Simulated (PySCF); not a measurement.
Ground-state electric properties of a mixed set of molecules.

All values: wB97X-D/def2-SVPD (PySCF) at GFN2-xTB geometries, gas phase, one conformer each. Core orbitals are frozen in the response; Δα² is half the sum of the squared differences of the principal polarisabilities.

Task: Rank by HOMO–LUMO gap, lowest first.
A. `C(C#C)N1CCC=N1`
B. `C=C/N=C/C#CCN`
C. `C(/[C@H](C)C#N)=N/C=C`
D. `CSC1=CC(F)=C[SiH2]1`

Result: D (7.81 eV), B (8.41 eV), C (9.22 eV), A (9.78 eV).

Task: Rank by mean static polarisability, highest first.
A. `C=C/N=C/C#CCN`
B. `C#CCN1CCC=N1`
C. `CSc1ncccp1`
D. `C(/[C@H](C)C#N)=N/C=C`

Result: C (16.73 Å³), A (15.64 Å³), D (12.26 Å³), B (11.99 Å³).

Task: Rank by dipole moment, lowest first.
A. `[CH3:1][S:2][C:3]1=[CH:4][C:5]([F:6])=[CH:7][SiH2:8]1` with C1–S2–C3–C4 180°
B. `[CH2:1]=[CH:2]/[N:3]=[CH:4]\[C@H:5]([CH3:6])[C:7]#[N:8]` with C1–C2–N3–C4 -56°, N3–C4–C5–C6 -139°
C. `[CH2:1]=[CH:2]/[N:3]=[CH:4]/[C:5]#[C:6][CH2:7][NH2:8]` with C1–C2–N3–C4 180°, C6–C7–N8–H 59° and -59°
D. `[CH:1]#[C:2][CH2:3][N:4]1[CH2:5][CH2:6][CH:7]=[N:8]1` with C2–C3–N4–C5 56°
E. `[CH3:1][S:2][c:3]1[n:4][cH:5][cH:6][cH:7][p:8]1` with C1–S2–C3–N4 0°

Result: C (1.32 D), D (2.14 D), E (2.29 D), A (2.94 D), B (3.76 D).

All values together:

```tsv
SMILES	formula	μ (D)	HOMO (eV)	LUMO (eV)	α (Å³)	Δα (Å³)	electrons	α per electron (Å³)
C#CCN1CCC=N1	C6H8N2	2.14	-7.77	2.02	11.99	3.52	58	0.207
C=C/N=C\[C@H](C)C#N	C6H8N2	3.76	-8.80	0.41	12.26	4.40	58	0.211
C=C/N=C/C#CCN	C6H8N2	1.32	-8.56	-0.14	15.64	16.17	58	0.270
CSC1=CC(F)=C[SiH2]1	C5H7FSSi	2.94	-7.70	0.11	15.69	8.74	76	0.206
CSc1ncccp1	C5H6NPS	2.29	-7.98	-0.25	16.73	10.69	74	0.226
```

Conformers: `[CH:1]#[C:2][CH2:3][N:4]1[CH2:5][CH2:6][CH:7]=[N:8]1` with C2–C3–N4–C5 56°; `[CH2:1]=[CH:2]/[N:3]=[CH:4]\[C@H:5]([CH3:6])[C:7]#[N:8]` with C1–C2–N3–C4 -56°, N3–C4–C5–C6 -139°; `[CH2:1]=[CH:2]/[N:3]=[CH:4]/[C:5]#[C:6][CH2:7][NH2:8]` with C1–C2–N3–C4 180°, C6–C7–N8–H 59° and -59°; `[CH3:1][S:2][C:3]1=[CH:4][C:5]([F:6])=[CH:7][SiH2:8]1` with C1–S2–C3–C4 180°; `[CH3:1][S:2][c:3]1[n:4][cH:5][cH:6][cH:7][p:8]1` with C1–S2–C3–N4 0°.

Cost: 5 timed runs behind this (TDDFT wB97X-D/def2-SVPD; inputs of 14 to 16 atoms) took 43 s to 2.1 min of wall time each (median 91 s), on one thread of Arm Neoverse V1 (where recorded). Some hosts were shared, so the times are rough.
